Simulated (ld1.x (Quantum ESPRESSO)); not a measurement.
PBE TM dataset for cerium (Ce), scalar-relativistic all-electron reference.

ld1.x (Quantum ESPRESSO) 7.5 input, shortened:

```
&input
   title='Ce', zed=58., rel=1, dft='PBE', iswitch=3,
   config='[Xe] 4f1 5d1 6s2 6p0'
 /
 &inputp
   pseudotype=2, tm=.true., lloc=-2, rcloc=2.35,
   nlcc=.false.
 /
4
5S  1  0   2.00   0.00  2.20  2.20  0.0
5P  2  1   6.00   0.00  2.35  2.35  0.0
5D  3  2   1.00   0.00  3.55  3.55  0.0
4F  4  3   1.00   0.00  1.60  1.60  0.0
 &test
   configts(1)='4f1 5s2 5p6 5d1 6s2 6p0'
 /
```

Occupied shells without a wave of their own: 6s. They enter only through the test configuration that unscreens the potential.

All-electron outer shells of the reference configuration (PBE, scalar-relativistic, ld1.x):

```
shell  level (eV)  outermost node (bohr)  outermost maximum (bohr)
   4p     -211.06                   0.33                      0.62
   4d     -110.49                   0.31                      0.66
   5s      -40.59                   0.75                      1.37
   5p      -23.22                   0.81                      1.55
   4f       -5.38                      –                      0.71
   6s       -3.74                   1.82                      3.72
   5d       -3.06                   0.92                      2.15
   6p       -1.35                   2.16                      4.90
```

(1) Does the generator finish with these settings?

Answers

(1) No. ld1.x (Quantum ESPRESSO) 7.5 stopped with "run_pseudo: Errors in PS-KS equation": the pseudo-atom solver did not find the valence states with the expected number of nodes, which is the usual sign of a ghost state. Before that it printed "Warning: n=4, l=3 expected 0 nodes, found 1".

Timing: the run behind this lasted 0.59 s of wall time on one thread (processor not recorded).
